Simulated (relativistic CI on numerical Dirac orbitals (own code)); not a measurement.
**Line list: Electric-dipole lines, Th8+**

These numbers are calculated, not measured: Dirac-Coulomb-Breit CI, orbitals from a KLI potential per configuration, a model potential for QED, unscaled Slater integrals (own radial code, finite nucleus).

Configuration list (outside the closed core [Xe] 4f14): 5d¹⁰6s²6p², 5d¹⁰6s6p³, 5d¹⁰6s²6p5f, 5d¹⁰6s²6p6d, 5d¹⁰6p⁴, 5d¹⁰6s6p²6d, 5d¹⁰6s²5f6d, 5d¹⁰6s²6p6f, 5d¹⁰6s²6p7s, 5d¹⁰6s6p²5f, 5d¹⁰6s²5f7s, 5d¹⁰6s6p5f², 5d¹⁰6s²6p6g, 5d¹⁰6s²6p7p, 5d¹⁰6s6p²6f, 5d¹⁰6p³5f, 5d⁹6s²6p²5f, 5d¹⁰6s²5f5g, 5d¹⁰6p³6d, 5d¹⁰6s6p²6g, 5d¹⁰6s²6p7d, 5d¹⁰6s6p6d², 5d¹⁰6s²6p5g, 5d¹⁰6s6p²7s, 5d¹⁰6s²6d6f, 5d¹⁰6s²5f², 5d¹⁰6s5f²6d, 5d¹⁰6s²6d², 5d¹⁰6s6d³, 5d¹⁰6p²5f², 5d¹⁰6p5f³, 5d¹⁰6p5f²6d, 5d¹⁰6p5f²6f, 5d¹⁰6p5f²7s, 5d¹⁰6p²6d², 5d¹⁰6p5f6d², 5d¹⁰6p6d³, 5d¹⁰6p6d²6f, 5d¹⁰6p6d²7s, 5d¹⁰6s²6f², 5d¹⁰6s6d6f², 5d¹⁰6s²6d7s, 5d¹⁰6s6d²7s, 5d¹⁰6s6p5f6d, 5d¹⁰6s5f6d², 5d¹⁰6s5f6d6f, 5d¹⁰6s5f6d7s, 5d¹⁰6s²5f6f, 5d¹⁰6s²5g², 5d¹⁰6s5g²6d, 5d¹⁰6s²7s², 5d¹⁰6s6d7s², 5d¹⁰6s6p5f7s, 5d¹⁰6s5f²7s, 5d¹⁰6p5f6d7s, 5d¹⁰6s5f6f7s, 5d¹⁰6s5f7s². Double excitations out of closed p, d and f shells are left out; levels of such configurations are missing from the list, as are those of other unlisted configurations, and high levels can miss mixing partners. These lack a partner that the ground configuration has and come out too high: 5d⁹6s²6p²5f, 5d¹⁰6s6p²6f, 5d¹⁰6s6p²6g, 5d¹⁰6s²6p6g, 5d¹⁰6s²6p7p.

```csv
λ vac (nm),Lower,Upper,A (s⁻¹),log gf,S velocity/length
24.356,5d¹⁰6s²6p5f ³G3 [6],5d¹⁰6s²6p5g ³H°4 [279],9.21e+10,0.87,0.77
24.803,5d¹⁰6s²6p5f ³D3 [7],5d¹⁰6s²6p5g ³F°4 [288],7.24e+10,0.78,0.75
24.806,5d¹⁰6s²6p5f ³F2 [8],5d¹⁰6s²6p5g ³G°3 [295],8.00e+10,0.71,0.77
24.876,5d¹⁰6s²6p5f ³G4 [9],5d¹⁰6s²6p5g ³H°5 [293],9.93e+10,1.01,0.77
31.849,5d¹⁰6s6p³ ⁵S°2 [10],5d¹⁰6s6p²7s ⁵P1 [183],5.89e+10,0.43,0.84
32.066,5d¹⁰6s6p³ ³D°1 [11],5d¹⁰6s6p²6d ³D1 [220],6.68e+10,0.49,0.95
32.073,5d¹⁰6s6p³ ⁵S°2 [10],5d¹⁰6s6p²6d ⁵P2 [177],6.53e+10,0.70,0.94
32.355,5d¹⁰6s6p³ ³D°3 [22],5d¹⁰6s6p²6d ³F4 [306],4.69e+10,0.82,0.95
32.503,5d¹⁰6s²6p5f ³D3 [7],5d¹⁰6s²5f6d ³P°2 [130],4.60e+10,0.56,0.86
32.731,5d¹⁰6s²6p² ¹D2 [3],5d¹⁰6s²6p7s ³P°1 [52],3.62e+10,0.24,0.82
32.817,5d¹⁰6s²6p5f ³G5 [15],5d¹⁰6s²5f7s ³F°4 [246],2.65e+10,0.59,0.82
32.961,5d¹⁰6s²6p5f ³G3 [6],5d¹⁰6s²5f6d ³G°3 [111],2.31e+10,0.42,0.89
32.989,5d¹⁰6s²6p5f ³D3 [7],5d¹⁰6s²5f6d ³F°3 [123],3.16e+10,0.56,0.89
33.036,5d¹⁰6s²6p² ³P0 [1],5d¹⁰6s²6p6d ³D°1 [23],5.61e+10,0.44,0.68
33.093,5d¹⁰6s²6p5f ³G3 [6],5d¹⁰6s²5f6d ³H°4 [110],2.76e+10,0.61,0.87
33.103,5d¹⁰6s6p³ ⁵S°2 [10],5d¹⁰6s6p²6d ⁵P3 [155],3.12e+10,0.56,0.90
33.227,5d¹⁰6s²6p² ¹D2 [3],5d¹⁰6s6p²5f ⁵G°3 [47],2.23e+10,0.41,0.71
33.407,5d¹⁰6s²6p5f ³G4 [9],5d¹⁰6s²5f6d ³H°5 [122],2.53e+10,0.67,0.88
33.793,5d¹⁰6s²6p5f ³G4 [9],5d¹⁰6s²5f6d ³G°4 [117],3.00e+10,0.66,0.89
33.952,5d¹⁰6s²6p² ¹D2 [3],5d¹⁰6s6p²5f ⁵G°3 [37],1.63e+10,0.29,0.71
34.011,5d¹⁰6s²6p² ¹D2 [3],5d¹⁰6s²6p6d ³D°2 [36],2.55e+10,0.34,0.68
34.015,5d¹⁰6s²6p5f ³F2 [8],5d¹⁰6s²5f6d ³F°2 [114],3.01e+10,0.42,0.89
37.406,5d¹⁰6s²6p5f ³G5 [15],5d¹⁰6s6p²5f ³F°4 [201],2.49e+10,0.67,0.84
37.711,5d¹⁰6s²6p5f ¹G4 [19],5d¹⁰6s6p²5f ¹F°3 [215],3.39e+10,0.70,0.85
37.967,5d¹⁰6s²6p6d ³F°2 [20],5d¹⁰6s6p²6d ³F3 [216],5.25e+10,0.90,0.92
37.990,5d¹⁰6s²6p5f ³G3 [6],5d¹⁰6s6p²5f ³F°2 [91],2.10e+10,0.36,0.82
38.643,5d¹⁰6s²6p5f ³G4 [9],5d¹⁰6s6p²5f ³F°3 [94],3.70e+10,0.76,0.84
38.719,5d¹⁰6s²6p5f ³G5 [15],5d¹⁰6s6p²5f ³G°5 [184],2.24e+10,0.74,0.84
39.491,5d¹⁰6s²6p² ³P2 [4],5d¹⁰6s6p²5f ³F°2 [73],2.00e+10,0.37,0.62
39.660,5d¹⁰6s²6p5f ³D3 [7],5d¹⁰6s6p²5f ³G°4 [89],1.75e+10,0.57,0.78
40.077,5d¹⁰6s²6p5f ³G4 [9],5d¹⁰6s6p²5f ³G°4 [89],1.27e+10,0.44,0.83
40.181,5d¹⁰6s²6p5f ³F2 [8],5d¹⁰6s6p²5f ³G°3 [88],1.59e+10,0.43,0.80
40.407,5d¹⁰6s²6p² ³P2 [4],5d¹⁰6s²6p6d ³D°3 [68],2.53e+10,0.64,0.66
40.415,5d¹⁰6s²6p² ¹D2 [3],5d¹⁰6s6p³ ¹D°2 [30],1.68e+10,0.31,0.54
40.637,5d¹⁰6s²6p6d ³F°3 [24],5d¹⁰6s6p²6d ³G4 [223],3.49e+10,0.89,0.88
40.705,5d¹⁰6s²6p5f ³G5 [15],5d¹⁰6s²5f6d ³H°6 [154],1.63e+10,0.72,0.80
41.215,5d¹⁰6s²6p5f ³F4 [13],5d¹⁰6s²5f6d ³G°5 [139],1.57e+10,0.64,0.81
41.241,5d¹⁰6s²5f² ³H6 [42],5d¹⁰6s6p5f² ³H°6 [369],2.56e+10,0.93,0.89
41.409,5d¹⁰6s²6p5f ³G4 [9],5d¹⁰6s6p²5f ¹H°5 [85],9.35e+09,0.42,0.84
41.435,5d¹⁰6s²6p² ³P2 [4],5d¹⁰6s²6p6d ¹F°3 [63],1.44e+10,0.41,0.66
41.641,5d¹⁰6s²6p5f ¹G4 [19],5d¹⁰6s²5f6d ¹H°5 [161],1.72e+10,0.69,0.82
41.834,5d¹⁰6s²5f² ³H6 [42],5d¹⁰6s6p5f² ³I°7 [358],2.11e+10,0.92,0.91
42.275,5d¹⁰6s²6p² ³P1 [2],5d¹⁰6s²6p6d ³P°2 [25],1.94e+10,0.42,0.60
42.458,5d¹⁰6s²6p5f ³G5 [15],5d¹⁰6s²5f6d ³H°6 [137],1.16e+10,0.61,0.80
43.813,5d¹⁰6s²6p² ¹D2 [3],5d¹⁰6s²6p6d ³F°3 [24],1.30e+10,0.42,0.63
```

Terms are leading LS components. Brackets give the number of a level in order of energy, since labels repeat. The list gives strong lines, with weight on those to low levels, among the lowest 400 of 6471 levels, so that lines to higher ones, which can be the strongest, are missing. Levels whose partners in the same complex of configurations lie outside the list can be far off, and so can their lines. Rates are taken at the computed energies, electric ones in the length gauge. A velocity-to-length ratio far from 1 marks an uncertain rate.

At this charge configurations can still be misplaced by up to about 7 % of their energy. Levels and lines within the n = 5 or 6 shells can be off by up to 10 % or somewhat more, and those that change n by about 2 %, since core polarisation is missing. Levels that differ in their count of f electrons can be misplaced by several ten thousand cm⁻¹, since the correlation energy of f electrons is missing or only estimated; rates across such gaps can be off by orders of magnitude.

LS names give the leading component of a level, which can be under half, so a name can repeat, a term be missing and a line seem to break the LS rules.

The calculation behind this took 18 s on one thread of Arm Neoverse N1. The host was shared, so the time is rough.
